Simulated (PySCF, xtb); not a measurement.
C5H7N, SMILES Cn1cccc1.

Harmonic wavenumbers (cm⁻¹) from GFN2-xTB (xtb 6.7.1) at its own minimum, in rising order: 29, 206, 344, 563, 584, 674, 755, 770, 816, 838, 841, 974, 1059, 1087, 1096, 1099, 1112, 1214, 1335, 1413, 1421, 1425, 1469, 1487, 1495, 1551, 2946, 3012, 3014, 3151, 3153, 3163, 3173.

Task: What does PBE-D3(BJ)/def2-SVP (PySCF) give at its own minimum? (Estimate from the structure and the level; the computed values follow.)

Result: 77, 195, 357, 609, 609, 651, 668, 699, 792, 854, 854, 955, 1026, 1060, 1060, 1074, 1093, 1235, 1306, 1375, 1385, 1409, 1417, 1448, 1511, 1525, 2961, 3048, 3084, 3171, 3180, 3190, 3199. Paired by order, the mean absolute difference is 31 cm⁻¹ and the zero-point energies are 67.6 and 67.3 kcal/mol.
